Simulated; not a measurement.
Input:

```yaml
crystal:
  periodic: [false, false, false]
  atoms:
    - { symbol: Al, position_ang: [0.0, 0.0, 0.0] }
    - { symbol: "N", position_ang: [0.0, 0.0, 2.27] }
    - { symbol: H, position_ang: [-0.877, -0.2713, 2.8] }
    - { symbol: H, position_ang: [0.877, 0.2713, 2.8] }
    - { symbol: "N", position_ang: [1.6627, 0.0, -0.96] }
    - { symbol: H, position_ang: [2.1293, -0.9179, -1.2118] }
    - { symbol: H, position_ang: [2.1141, 0.9179, -1.2382] }
    - { symbol: H, position_ang: [-1.351, 0.0, -0.78] }
    - { symbol: O, position_ang: [0.4375, -1.9248, 0.6559] }
    - { symbol: H, position_ang: [-0.1954, -2.5811, 0.2213] }
    - { symbol: H, position_ang: [0.2812, -1.2373, 1.8121] }
basis:
  gaussian: { orbitals: "6-31G*" }
hamiltonian:
  xc: b3lyp
  dispersion: d4
relax:
  f_tol: 0.15
  max_steps: 25
  restrain:
    - { distance: [0, 8], at: 1.78, k: 30.0 }
    - { distance: [10, 1], at: 1.06, k: 30.0 }
    - { distance: [0, 1], at: 3.12, k: 30.0 }
    - { distance: [10, 8], at: 2.21, k: 30.0 }
```

Command:

```bash
$ dft run input.yaml --threads 1 --pin off --max-ram 2048MiB --backend cpu --events-out ev --progress --plain --runs-dir out
```

Hardware: 1 thread of AMD EPYC 9R45 96-Core Processor (Zen 5), on a shared host.

Problem. Roughly how long does this run take, and how much memory?

Solution. 21 s, with a peak of 0.17 GiB, for 10 ionic steps.
